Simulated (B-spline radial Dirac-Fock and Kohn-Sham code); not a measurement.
## Elastic scattering of 52.4 eV electrons by the U atom

Method: relativistic (Dirac) partial waves in the static field of the Dirac-Fock atom with Furness-McCarthy exchange, without polarisation or absorption potentials. Computed with a radial B-spline solver. Below a few hundred eV the neglected polarisation potential matters, most of all at small angles.

```tsv
θ (°)	dσ/dΩ (Å²/sr)	Sherman function
0	59.8	0.000
10	37.6	0.010
20	10.6	0.035
30	1.73	0.082
40	0.338	-0.118
50	0.162	-0.548
60	0.0445	-0.762
70	0.0703	0.636
80	0.119	0.640
90	0.0458	0.826
100	0.0508	-0.752
110	0.353	-0.266
120	0.696	-0.136
130	0.605	-0.087
140	0.151	-0.061
150	0.0994	0.073
160	1.02	0.001
170	2.42	-0.002
180	3.10	0.000
```

**Question.** What integrated cross sections go with this distribution?

**Answer.** The total elastic cross section is 16.4 Å², the first transport cross section 5.23 Å² and the second, weighted with (3/2) sin²θ, 3.97 Å². The mean deflection is ⟨1 − cos θ⟩ = 0.319, and 16 % of the collisions scatter beyond 90°.

On this grid of angles the cross section has minima near 60°, 90°, 150°, from interference among the few low partial waves with large phase shifts.

Phase shifts modulo π (rad) for κ = −1 to −5: 0.657, 1.119, 1.172, 0.308, 1.027.
